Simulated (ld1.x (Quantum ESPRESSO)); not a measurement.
How hard is this Rn (Z = 86) ultrasoft potential?

Rn (Z = 86), ultrasoft, made with ld1.x (Quantum ESPRESSO) 7.5 (revPBE, scalar-relativistic). Core [Xe] 4f14, reference 5d10 6s2 6p6. Waves: 6s (bound): rcut 1.45, rcutus 1.65 bohr; 6s channel at 3.4 Ry: rcut 1.45, rcutus 1.65 bohr; 6p (bound): rcut 1.85, rcutus 2.25 bohr; 6p channel at -0.15 Ry: rcut 1.85, rcutus 2.25 bohr; 5d (bound): rcut 1.15, rcutus 1.35 bohr; 5d channel at -3 Ry: rcut 1.15, rcutus 1.35 bohr; 5f channel at 0.35 Ry: rcut 1.45, rcutus 1.75 bohr. Local part: all-electron potential smoothed inside 2.20 bohr (lloc = -1). Core correction: Bessel-smoothed model core, default radius (core density twice the valence density). Augmentation charge: PSQ, radius 1.10 bohr.

The pseudo-atom Hamiltonian at the reference potential is diagonalised in spherical Bessel functions j_l(qr) that vanish at 20 bohr, with q² up to the cutoff. All-electron valence levels (Ry): 6s -1.6032, 6p -0.5636, 5d -3.3970.

Task: How do the lowest levels (Ry) of each channel move with the cutoff, and are there ghosts?

Result:

```csv
cutoff (Ry),s #1,s #2,s #3,p #1,d #1,d #2,f #1,f #2,Σ f·Δε (mRy)
8,-2.4472,-1.3098,-0.0407,-0.5620,-0.4307,0.0665,0.1140,0.2364,30263.9
15,-3.8898,-1.5991,-0.0553,-0.5640,-1.3392,0.0629,0.1140,0.2362,20588.4
25,-4.2844,-1.6024,-0.0558,-0.5641,-2.5183,0.0602,0.1140,0.2361,8791.0
40,-4.3013,-1.6034,-0.0558,-0.5641,-3.3024,0.0583,0.1140,0.2360,947.8
60,-4.3089,-1.6036,-0.0558,-0.5641,-3.3952,0.0580,0.1140,0.2360,19.2
90,-4.3105,-1.6036,-0.0558,-0.5641,-3.3965,0.0580,0.1140,0.2360,5.5
120,-4.3109,-1.6036,-0.0558,-0.5641,-3.3969,0.0580,0.1140,0.2360,1.6
180,-4.3111,-1.6036,-0.0558,-0.5641,-3.3971,0.0580,0.1140,0.2360,0.4
400,-4.3112,-1.6036,-0.0558,-0.5641,-3.3971,0.0580,0.1140,0.2360,0.0
```

Result: ghost state, extra bound levels that the all-electron valence spectrum of the same l lacks: s at -58.7 eV (a true bound ghost makes a file unfit for plane-wave use); 10 mRy is reached at 90 Ry and 1 mRy at 140 Ry.

Timing: the run behind this took 2.2 s (wall time) on one thread (processor not recorded).
